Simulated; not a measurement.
The numbers below are computed, except where a source is named.
Question: Successive ionisation energies (eV) of one element, from differences of total energies of ions in their ground configurations, starting at charge 0: 5.355, 10.189, 31.903, 42.286, 53.159, 64.463, 84.320, 97.443, 128.25, 143.15, 205.78, 228.45, 251.65, 275.35, 299.53, 324.16, 356.87, 382.88, 409.31, 436.15, 552.00, 581.37. Level of theory: Dirac Kohn-Sham, BLYP, spin-unpolarised, spherical densities, finite nucleus; open shells fill j = l - 1/2 first; Fermi nuclear charge, rms radius 5.7211 fm (a radial shooting solver on a logarithmic mesh with Libxc functionals). Which element is it?

Answer: Radium (Z = 88). The first species listed is Ra in [Rn] 7s2, the last Ra21+ in [Kr] 4d10 4f14 5s2 5p5.

Cost: 23 timed runs behind this needed 0.11 to 0.16 s of wall time each (median 0.13 s), on one thread (processor not recorded).
